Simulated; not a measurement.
Isolated molecules relaxed with PBE0-D4/def2-TZVP; ΔE leaves out vibrations. CCSD(T)/CBS adds triple-zeta CCSD(T) − MP2 to the extrapolated MP2 energy (def2 sets, frozen cores). This one scheme is used for every species. DFT in def2-TZVPP. One conformer a species, not always the lowest.

`CB(O)OCF` + `OB[SiH3]` → `FCOB[SiH3]` + `CB(O)O`  (substitution at a C–O bond)

`CB(O)OCF`:

```xyz
12

C     0.936    0.861   -0.742
B     0.751   -0.193    0.400
O     1.829   -0.661    1.079
O    -0.476   -0.692    0.801
C    -1.640   -0.364    0.147
F    -1.774   -1.127   -0.988
H     1.992    1.052   -0.931
H     0.471    0.529   -1.674
H     0.467    1.816   -0.480
H     1.582   -1.306    1.749
H    -2.481   -0.598    0.803
H    -1.657    0.685   -0.165
```

`OB[SiH3]`:

Cartesian coordinates in Å:
```
O -1.004 1.519 0.215
B -0.094 0.747 -0.417
Si 0.348 -1.085 0.329
H -1.150 2.370 -0.210
H 0.439 1.164 -1.416
H 1.807 -1.164 0.630
H 0.060 -2.127 -0.698
H -0.406 -1.424 1.567
```

`FCOB[SiH3]`:

```xyz
11

F     1.006    1.741   -0.643
C    -0.310    1.462   -0.882
O    -0.941    1.137    0.314
B    -0.683   -0.022    0.967
Si    0.584   -1.494    0.363
H    -0.351    0.631   -1.592
H    -0.785    2.361   -1.277
H    -1.272   -0.140    2.005
H     1.788   -1.453    1.239
H    -0.075   -2.815    0.559
H     1.039   -1.407   -1.053
```

`CB(O)O`:

```xyz
9

C    -0.312    0.023    1.202
B     0.104   -0.006   -0.307
O     0.243    1.186   -0.969
O     0.291   -1.221   -0.911
H     0.035    0.928    1.704
H    -1.405    0.015    1.278
H     0.052   -0.853    1.743
H     0.473    1.120   -1.898
H     0.519   -1.191   -1.842
```

| level | ΔE (kJ/mol) |
| --- | --- |
| r2SCAN-D4 | 16.4 |
| PBE0-D4 | 16.8 |
| ωB97X-V | 17.1 |
| ωB97M-V | 17.0 |
| CAM-B3LYP | 17.9 |
| CCSD(T)/def2-SVP | 21.6 |
| HF/def2-TZVPP | 17.6 |
| CCSD/def2-TZVPP | 16.8 |

Q: What does CCSD(T)/CBS give? (Best estimate.)

A: The calculation gave: +15.5 kJ/mol. The listed levels differ from it by 0.9, 1.3, 1.6, 1.5, 2.4, 6.1, 2.1, 1.3 kJ/mol.

Largest T1 diagnostic among the species: 0.014.

Leaving LDA and LC-ωPBE aside and taking each functional with its dispersion term where it has one, the values, not all of them listed here, spread over 2.2 kJ/mol, from revPBE-D4 to CAM-B3LYP-D4. At CCSD(T), def2-SVP lies +6.1 kJ/mol from the extrapolated value and def2-TZVPP +0.8 kJ/mol.

CCSD(T)/CBS has its own doubt, a few kJ/mol and more with outer-core shells, so smaller differences from it don't rank the levels.

Wall-clock times of runs on species here (8 to 12 atoms): PBE-D4/def2-TZVPP single point (4 runs), 1.8 to 2.8 s each; LC-wPBE/def2-TZVPP single point (4 runs), 1.9 to 3.7 s each; r2SCAN-D4/def2-TZVPP single point (4 runs), 2.8 to 4.3 s each; wB97X-V/def2-TZVPP single point (4 runs), 4.8 to 8 s each; wB97M-V/def2-TZVPP single point (4 runs), 7 to 11 s each; PBE0-D4/def2-TZVP vibrational analysis (4 runs), 57 s to 3.7 min each. They ran on 2 to 4 threads of various AMD EPYC, Arm Neoverse and Intel Xeon processors (where recorded). Some hosts were shared with other jobs. The program was a development build.
